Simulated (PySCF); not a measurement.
**Unknowns**

Computed data (PySCF): shieldings: GIAO PBE0/pcSseg-1, coordinates at the GFN2-xTB level, B3LYP/pcJ-1 coupling constants (spin–dipole term left out of most H,H and C,H couplings). Averaged over atoms made equivalent by symmetry, fast rotation or ring inversion, gas phase, a single conformation, no relativistic terms.

Scale: TMS for 1H and 13C (reference shieldings calculated alike). Multiplet labels drop J under 1 Hz and among equivalent protons, and merge close values. Unscaled 3J(H,H) run several per cent high. Where no couplings were computed, multiplicities follow the n + 1 count of equivalent neighbours, and m marks all less simple cases (inequivalent or close neighbours, rings, F or P nearby). Acid and N–H amide carbonyl carbons lie up to 10 ppm further downfield in solution (hydrogen bonding). Shifts are as computed. Against solution values, carbons near 30 ppm lie about +3 ppm off and those near 130 ppm about +5 ppm. Of 1211 compounds with measured shifts, 218 miss one by over three times the rms of a fit or turn the order of signals round; such compounds aren't used in these exercises. OH and NH positions are gas-phase values without hydrogen bonding to other molecules.

Question: C6H11NO. 1H NMR (400 MHz, computed): δ 7.10 (m, 1H), 6.34 (br, 1H), 5.01 (m, 1H), 1.96 (s, 3H), 1.94 (m, 2H), 1.01 (t, 3H). 13C{1H} NMR (computed): δ 166.4, 128.7, 112.5, 24.4, 23.5, 17.3. What is it?

Answer: SMILES C(C)/C=C\NC(C)=O. Rings plus π bonds: 2 (no ring in the answer). 6 carbon signals for 6 carbons: no two carbons are equivalent. Carbon types of the structure: 1 × C, 2 × CH, 1 × CH2, 2 × CH3, leaving 1 H on heteroatoms. δC 166.4: amide carbonyl carbon; lone-pair donation from the attached heteroatom keeps it upfield of a ketone carbonyl. δC 128.7: alkene carbon bearing nitrogen; the olefinic region. δC 112.5: β carbon of an enol-ether or enamine type C=C; the O or N lone pair pushes π density onto this β carbon and shields it. δC 23.5: allylic sp3 CH2; a saturated carbon with 2 carbon neighbours and no heteroatom attached.

The data come from this structure; uniqueness wasn't tested.

Question: C8H6. 1H NMR (400 MHz, computed): δ 3.20 (m, 2H), 2.60 (m, 4H). 13C{1H} NMR (computed): δ 142.1, 96.1, 82.6, 33.5. What is it?

Answer: SMILES C#CC1=C(C#C)CC1. The formula gives 6 degrees of unsaturation (1 ring in the answer). 4 carbon signals for 8 carbons: some carbons are equivalent by symmetry or fast rotation. Carbon types of the structure: 4 × C, 2 × CH, 2 × CH2, which accounts for all hydrogens. δC 142.1: fully substituted alkene carbon; the olefinic region. δC 96.1: terminal alkyne carbon; the triple bond shields along its axis, which puts it between sp3 and sp2 carbons. δC 82.6: alkyne carbon; sp carbons lie upfield of alkene carbons because the cylindrical π system leaves one tensor component strongly shielded. δC 33.5: allylic sp3 CH2; aliphatic region, no heteroatom directly attached.

The data come from this structure; uniqueness wasn't tested.

Wall times: PBE0/pcSseg-1 NMR shielding (2 runs, 14 to 19 atoms), 14 to 41 s each; B3LYP/pcJ-1 indirect spin-spin coupling (14 atoms), 36 s. They ran on one thread of Arm Neoverse V2 or Intel Xeon 6975P-C (where recorded). Each time covers all that its run computed. Some hosts were shared with other jobs, which can slow a run.
